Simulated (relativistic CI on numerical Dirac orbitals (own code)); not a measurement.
**Es²²⁺: q coefficients and field-shift factors**

Method of calculation: Dirac-Coulomb-Breit CI, separate exchange-only KLI orbitals for each configuration, derivatives by finite differences, unscaled Slater integrals, QED left out (own radial code, finite nucleus).

Configurations in the expansion (outside the closed core [Kr] 4d10 4f14): 5s²5p⁶5d⁹, 5s²5p⁶5d⁸5f, 5s²5p⁵5d¹⁰, 5s²5p⁶5d⁸6s, 5s5p⁶5d¹⁰, 5s²5p⁵5d⁹5f, 5s²5p⁶5d⁸6p, 5s²5p⁶5d⁷6s². Levels of other configurations are missing.

With x = (α/α₀)² − 1 an excitation energy changes as ω = ω₀ + qx; K = 2q/ω₀ is the relative enhancement. Terms are leading LS components, so labels can repeat. The field-shift factor is F = δν/δ⟨r²⟩ for the transition from the lowest level.

Lowest level 5s²5p⁶5d⁹ ²D5/2.

```tsv
Level	ω₀ (cm⁻¹)	q (cm⁻¹)	K	F (GHz/fm²)
5s²5p⁶5d⁹ ²D3/2	128600	129700	2.02	20.4
5s²5p⁶5d⁸6s ⁴F9/2	1076699	-639900	-1.19	2610
5s²5p⁶5d⁸6s ²F7/2	1091245	-629900	-1.15	2560
5s²5p⁵5d¹⁰ ²P°3/2	1096176	121000	0.221	92.7
5s²5p⁶5d⁸6s ²D5/2	1099148	-638900	-1.16	2590
5s²5p⁶5d⁸6s ²D3/2	1105707	-633300	-1.15	2580
5s²5p⁶5d⁸5f ⁴F°5/2	1123469	-13400	-0.0239	89
5s²5p⁶5d⁸5f ⁴F°7/2	1129652	-9090	-0.0161	90.5
5s²5p⁶5d⁸5f ⁴D°3/2	1136189	6661	0.0117	91.7
5s²5p⁶5d⁸6s ²S1/2	1142588	-632400	-1.11	2590
5s²5p⁶5d⁸5f ⁴F°9/2	1145246	-6551	-0.0114	92.5
5s²5p⁶5d⁸5f ²I°13/2	1146388	-13830	-0.0241	90
5s²5p⁶5d⁸5f ²F°5/2	1146427	-7964	-0.0139	91.4
5s²5p⁶5d⁸5f ⁴H°11/2	1154263	-10340	-0.0179	91.2
5s²5p⁶5d⁸5f ⁴I°15/2	1160739	7466	0.0129	97.1
5s²5p⁶5d⁸5f ²P°1/2	1161274	8919	0.0154	96.4
5s²5p⁶5d⁸5f ⁴D°7/2	1162030	-4381	-0.00754	93.3
5s²5p⁶5d⁸5f ²D°3/2	1165930	-8336	-0.0143	92.9
5s²5p⁶5d⁸5f ²G°9/2	1167018	3474	0.00595	96
5s²5p⁶5d⁸5f ⁴H°13/2	1170552	8274	0.0141	97.6
5s²5p⁶5d⁸5f ²H°9/2	1178189	-10730	-0.0182	92.4
5s²5p⁶5d⁸5f ²P°1/2	1182540	-14250	-0.0241	91.8
5s²5p⁶5d⁸5f ²F°7/2	1183727	4075	0.00688	96.8
```

At this charge energies of transitions that change n are usually good to better than 1 %, and those within a shell (Δn = 0) to a few per cent.
